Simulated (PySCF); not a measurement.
**¹⁹F chemical shifts**

[PySCF 2.14: NMR shieldings at PBE0/pcSseg-1/GIAO; GFN2-xTB structure; averaged over atoms made equivalent by symmetry, fast rotation or ring inversion; no relativistic terms; one computed conformer; no solvent]

Shieldings were converted by a linear fit to measured shifts: ¹⁹F: δ = 146.13 − 0.903σ +14.6 on sp3 carbon (rms 6.0 ppm, 223 shifts, 7.0 ppm with the 5 outliers that the fit left out vs CFCl3, solution or neat liquid). Occasional misses reach two or three times the rms, and more in compound classes unlike the fitted ones.

**Question.** Give the ¹⁹F shifts of `C=C(O/C=C\F)C(F)(F)F`.

**Answer.** 
| compound | environment | δ (ppm) |
| --- | --- | --- |
| [CH2:1]=[C:2]([O:3]/[CH:4]=[CH:5]\[F:6])[C:7]([F:8])([F:9])[F:10] | F8/9/10: fluorine of a CF3 group (×3) | -73.1 |
| [CH2:1]=[C:2]([O:3]/[CH:4]=[CH:5]\[F:6])[C:7]([F:8])([F:9])[F:10] | F6: vinylic fluorine | -124.7 |

**Question.** Match the shifts -80.5, -108.3, -141.5, -223.8 ppm to `Oc1c(F)cccc1F`, `Fc1cccc(F)c1`, `O=C1NCC[C@@H]1CF`, `C=C(F)N(C)C(C)=O`.

**Answer.** -80.5: C=C(F)N(C)C(C)=O (vinylic fluorine); -108.3: Fc1cccc(F)c1 (aryl fluorine); -141.5: Oc1c(F)cccc1F (aryl fluorine); -223.8: O=C1NCC[C@@H]1CF (fluorine on an sp3 carbon).

Timing: 5 timed runs behind this (PBE0/pcSseg-1 NMR shielding; inputs of 12 to 16 atoms) needed 21 to 47 s of wall time each (median 25 s), on one thread of various Arm Neoverse and Intel Xeon processors (where recorded). Some hosts were shared with other jobs.
